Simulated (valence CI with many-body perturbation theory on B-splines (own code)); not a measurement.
Results of a calculation; reference values are marked as such.
# Hyperfine factors and g values of Md29+

Method: valence CI with perturbative core correlation (CI+MBPT): four valence electrons over a frozen Dirac-Fock core [Xe] 4f14, radial functions for each j: 7 s, 7 p, 8 d, 6 f, 4 g, 1 h, with the one-electron correlation potential Σ1 (screened to all orders), the two-electron term Σ2, the three-electron term Σ3, Breit, model QED; selected single and double excitations, second order for the rest, scaled by the run's own slope (own B-spline code, finite nucleus).

No measured spectrum was set against this ion. As an estimate, large intervals hold to a few tenths of a per cent, small ones and those within an open d or f shell to about a per cent. The list stops below the first excitations out of the core.

A/g_I is the dipole constant over the nuclear g factor μ/I (μ in nuclear magnetons, uniformly magnetised nucleus), B/Q the quadrupole constant per barn. Both hold the static response of the core; the bare values leave it out. Large factors of s and p1/2 electrons are usually good to 5 to 10 %; those of open d and f shells near neutrality can be off by tens of per cent, and small factors of p3/2, d and f electrons come from cancelling terms and can be off by a factor of two or in sign, in half-filled shells by more. B is blank for J = 1/2, where it vanishes, and for nearly pure S terms. Energies count from the lowest level. Levels with J = 0 are left out.

Levels are named by their leading jj configuration (3d3/2^4 stands for four electrons in 3d with j = 3/2), which in mixed levels can hold well under half, so a name can repeat and another be missing. Letters in brackets count levels of one name in rising energy.

| Level | E (cm⁻¹) | g | A/g_I (MHz) | A/g_I bare | B/Q (MHz/b) | B/Q bare |
| --- | --- | --- | --- | --- | --- | --- |
| (5d3/2^3 5d5/2) J=1 | 143040 | 1.498 | -5380 | -2200 | 3920 | 3460 |
| (5d3/2^3 5d5/2) J=4 | 171200 | 1.065 | 11700 | 12600 | -583 | -1160 |
| (5d3/2^3 5d5/2) J=2 | 175350 | 1.201 | 6620 | 8350 | 14800 | 13500 |
| (5d3/2^3 5d5/2) J=3 | 182240 | 1.116 | 10000 | 11300 | 11400 | 10200 |
| (5d3/2^2 5d5/2^2) J=2 [a] | 306180 | 1.304 | 563 | 2410 | 8080 | 7430 |
| (5d3/2^2 5d5/2^2) J=4 [a] | 313750 | 1.147 | 8550 | 9950 | -6940 | -6720 |
| (5d3/2^2 5d5/2^2) J=3 [a] | 315800 | 1.188 | 6270 | 7760 | 2140 | 1900 |
| (5d3/2^2 5d5/2^2) J=5 | 326460 | 1.087 | 10400 | 11300 | 11300 | 10100 |
| (5d3/2^2 5d5/2^2) J=1 | 334350 | 1.065 | 12600 | 13700 | 2230 | 1930 |
| (5d3/2^2 5d5/2^2) J=6 | 334850 | 1.074 | 11200 | 12100 | 14300 | 12800 |
| (5d3/2^2 5d5/2^2) J=3 [b] | 341670 | 1.064 | 12100 | 13200 | 2690 | 2430 |
| (5d3/2^2 5d5/2^2) J=4 [b] | 344800 | 1.036 | 12400 | 13100 | -2660 | -2210 |
| (5d3/2^2 5d5/2^2) J=2 [b] | 346690 | 1.077 | 11000 | 11900 | 6790 | 6160 |
| (5d3/2^2 5d5/2^2) J=2 [c] | 373340 | 0.978 | 15500 | 16000 | -2740 | -2640 |
| (5d3/2^2 5d5/2^2) J=4 [c] | 383010 | 1.184 | 7090 | 8690 | 22400 | 20400 |
| (5d3/2^2 5d5/2^2) J=2 [d] | 408480 | 1.108 | 10500 | 11800 | -8410 | -7490 |
| (5d3/2 5d5/2^3) J=4 [a] | 477280 | 1.176 | 6590 | 7960 | -14200 | -13100 |
| (5d3/2 5d5/2^3) J=3 [a] | 479070 | 1.215 | 4300 | 5730 | 2540 | 2560 |
| (5d3/2 5d5/2^3) J=1 [a] | 489490 | 1.022 | 10700 | 10800 | 4880 | 4230 |
| (5d3/2 5d5/2^3) J=5 | 494240 | 1.142 | 8450 | 9740 | -9010 | -8330 |
| (5d3/2 5d5/2^3) J=6 | 497030 | 1.088 | 10200 | 11200 | 18300 | 17000 |
| (5d3/2 5d5/2^3) J=2 [a] | 509380 | 1.064 | 11900 | 12800 | 10300 | 9060 |
| (5d3/2 5d5/2^3) J=3 [b] | 514180 | 1.090 | 10300 | 11300 | 3640 | 3720 |
| (5d3/2 5d5/2^3) J=1 [b] | 542380 | 1.406 | -944 | 1970 | -9130 | -8160 |
| (5d3/2 5d5/2^3) J=3 [c] | 543730 | 1.061 | 11500 | 12300 | 17900 | 16000 |
| (5d3/2 5d5/2^3) J=4 [b] | 546910 | 1.054 | 11600 | 12400 | 17800 | 16500 |
| (5d3/2 5d5/2^3) J=2 [b] | 552660 | 1.122 | 9310 | 10500 | -24000 | -21700 |
| (5d5/2^4) J=4 | 662210 | 1.170 | 6620 | 7930 | -15100 | -13500 |
| (5d5/2^4) J=2 | 681180 | 1.125 | 7370 | 8230 | 11000 | 9820 |

The run behind this took 1.9 min of wall time on one thread of Intel Xeon at 2.3 GHz. The host was shared with other jobs, which can slow a run.
